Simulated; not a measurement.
The structure below was handed to an optimiser as a first guess. B2F4, start arrangement: direct bond, ends eclipsed.

```xyz
6

B      0.0000     0.0000    -0.8400
B      0.0000     0.0000     0.8400
F      1.2211     0.0000    -1.5450
F     -1.2211     0.0000    -1.5450
F      1.2211     0.0000     1.5450
F     -1.2211     0.0000     1.5450
```
Charge 0, spin multiplicity 1.

Calculation: PBE-D3(BJ)/def2-TZVP, restricted.

After 6 energy evaluations the energy has fallen by 0.57 eV and the network of the start is kept, and the end is planar, 5 bonds (2 B with 3 neighbours, 4 F with 1 neighbour), SMILES FB(F)B(F)F. The end point (D2h): very flat minimum (lowest mode 3i cm⁻¹; its symmetry is not resolved).

Final geometry:
Bonds (Å): B1–B2 1.730, B1–F3 1.329, B1–F4 1.329, B2–F5 1.329, B2–F6 1.329; angles (°): B2–B1–F3 121.4, B2–B1–F4 121.4, F3–B1–F4 117.2, B1–B2–F5 121.4, B1–B2–F6 121.4, F5–B2–F6 117.2.

Bonds are judged by distance (1.2 times the sum of covalent radii, 1.32 for bridging hydrogen, 1.5 where pieces are held stiffly; atoms across a flat four-ring of two O, N, S or halogen bridges, and doubly bridged s-block atoms, are not joined).
